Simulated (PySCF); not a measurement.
Compound: C4H10Si.
Geometry (PBE0-D3(BJ)/def2-SVP, Å), atoms numbered from 1 in this order:
```
atom  x, y, z in Å
C1    -1.4837    1.4645    0.6334
C2    -0.9089    0.3619    0.1321
C3    -1.5825   -0.4816   -0.9138
Si4    0.7923   -0.1655    0.7417
C5     2.0158   -0.2964   -0.6817
H6    -0.9934    2.0798    1.3945
H7    -2.4752    1.7979    0.3006
H8    -1.6939   -1.5252   -0.5741
H9    -0.9863   -0.5189   -1.8412
H10   -2.5822   -0.0975   -1.1699
H11    0.6860   -1.5047    1.4090
H12    1.2670    0.8304    1.7525
H13    2.1018    0.6644   -1.2120
H14    3.0148   -0.5780   -0.3147
H15    1.6952   -1.0611   -1.4061
```

Linear response at wB97X-D/def2-SVPD (PySCF, frozen core in the response, non-relativistic). The structure is a single PBE0-D3(BJ)/def2-SVP conformer in the gas phase; no vibrational or solvent corrections.

Static isotropic polarisability: 77.94 au (11.55 Å³), principal values 65.5, 77.0, 91.3 au.

Q: What is the polarisability at 1064 nm and at the sodium D line?

A: 78.69 au at 1064 nm (+1.0 %), 80.47 au at 589.3 nm (+3.2 %). The rise at 589.3 nm is 3.37 times that at 1064 nm; a pure ω² law gives 3.26. The lowest singlet lies at 183 nm, shorter than both wavelengths.

Q: What is the isotropic C6 coefficient between two such molecules, C6 = (3/π)∫α(iω)² dω?

A: 2291 au (Eh·bohr⁶) by a ten-point quadrature over imaginary frequencies, which is 1370 eV·Å⁶ or 132 J·nm⁶/mol.

Q: Which effective excitation energy ω̄ makes London's formula C6 = (3/4)α²ω̄ exact here?

A: ω̄ = 4·C6/(3α²) = 0.503 Eh = 13.7 eV. A one-pole form α(ω) = α/(1 − ω²/ω̄²) fitted to the 1064 nm value gives 11.9 eV.

Q: What n − 1 at the D line would an ideal gas of it have at 273.15 K and 1 atm (2.6868 × 10¹⁹ cm⁻³), by n − 1 = 2π·N·α′?

A: 20.13 × 10⁻⁴, a formal value whether or not that pressure can be reached.

Q: What three-body coefficient follows from the one-pole estimate C9 = (3/4)·α·C6?

A: 134000 au. This is an estimate from the two numbers above, not a computed integral.

Q: The lowest 6 singlets have (eV, f): 6.78, 0.003; 7.01, 0.421; 7.40, 0.012; 7.94, 0.009; 8.27, 0.014; 8.33, 0.012. What share of the static polarisability do they carry in the sum over states α = Σ f/ω²?

A: 6.91 au, 8.9 % of α; the largest term, 6.33 au, is that of the state at 7.01 eV. Their oscillator strengths add up to 0.47. Higher states carry the rest.

Q: How many electrons N does the Slater–Kirkwood formula C6 = (3/4)·√N·α^(3/2) need to give this C6?

A: N = (4·C6/3)²/α³ = 19.7; the species has 48 electrons in all.

Q: What does −C6/R⁶ come to at R = 10 Å between centres?

A: -130 J/mol. This is the leading, orientation-averaged term; C8 and higher terms are left out.

Cost: about 60 s of CPU time on one thread; the machine was shared, so the figure is rough. This is the whole response run at wB97X-D/def2-SVPD, SCF included.

Note: wB97X-D ran without an empirical dispersion term, which enters the total energy and its gradient alone.
